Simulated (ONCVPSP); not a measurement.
Rn ONCV: all-electron and pseudo phase curves

ONCVPSP 4.0.1 input, shortened (lines: element, Z, core and valence counts, functional; n l f; lmax; l rc ep ncon nbas qcut; lloc lpopt rc5 dvloc0; l nproj debl; icmod fcfact rcfact), BLYP, scalar-relativistic:

```
  Rn 86.00   10    5  -106131      upf
    1    0    2.00
    2    0    2.00
    2    1    6.00
    3    0    2.00
    3    1    6.00
    3    2   10.00
    4    0    2.00
    4    1    6.00
    4    2   10.00
    4    3   14.00
    5    0    2.00
    5    1    6.00
    5    2   10.00
    6    0    2.00
    6    1    6.00
    2
    0    1.40    0.00    3    6   11.10
    1    1.40    0.00    4    9   11.70
    2    1.60    0.00    4    9    8.10
    4    5    1.20    2.00
    0    2    3.10
    1    2    3.00
    2    1    3.50
    3    1.50    1.60
```

The phase is arctan(r·R′/R) of the radial function R(r), unwrapped; energies in Ha, scanned from -9 to 5 Ha. A pole is an energy at which the radial function vanishes at the test radius. The pseudo phase is shifted by a multiple of π to meet the all-electron one at the reference energy, and phase errors are pseudo minus all-electron; the curves can meet again beyond the range given. Levels narrower than the energy grid can be missing from the lists of poles.

```csv
channel,radius (bohr),reference energy (Ha),"poles, all-electron","poles, pseudo",unbroken range about the reference energy with phases within 0.05 rad,phase error 1 Ha above the reference energy (rad)
s,1.42,-0.80,-7.13,"-7.14, 3.17",below 2.5,-0.004
p,1.42,-0.28,-4.08,-4.08,the whole range,-0.000
d,1.62,-1.69,-1.04,-1.04,below 1.5,+0.002
```

Note: no bound ghost flagged; GHOST(+) flagged for s at 97.5 eV.

Phases in the p channel:

| E (Ha) | all-electron | pseudo |
| --- | --- | --- |
| -8.96 | 1.303 | 1.303 |
| -8.24 | 1.272 | 1.271 |
| -7.52 | 1.223 | 1.223 |
| -6.80 | 1.135 | 1.135 |
| -6.08 | 0.906 | 0.905 |
| -5.36 | -0.269 | -0.269 |
| -4.64 | -1.377 | -1.377 |
| -3.92 | -1.604 | -1.604 |
| -3.20 | -1.708 | -1.708 |
| -2.48 | -1.783 | -1.783 |
| -1.76 | -1.858 | -1.859 |
| -1.04 | -1.952 | -1.952 |
| -0.32 | -2.089 | -2.089 |
| 0.40 | -2.332 | -2.332 |
| 1.12 | -2.811 | -2.812 |
| 1.84 | -3.526 | -3.530 |
| 2.56 | -4.027 | -4.033 |
| 3.28 | -4.278 | -4.284 |
| 4.00 | -4.414 | -4.421 |
| 4.72 | -4.498 | -4.505 |

The ONCVPSP run behind this took 5.9 s (wall time) on one thread (processor not recorded).
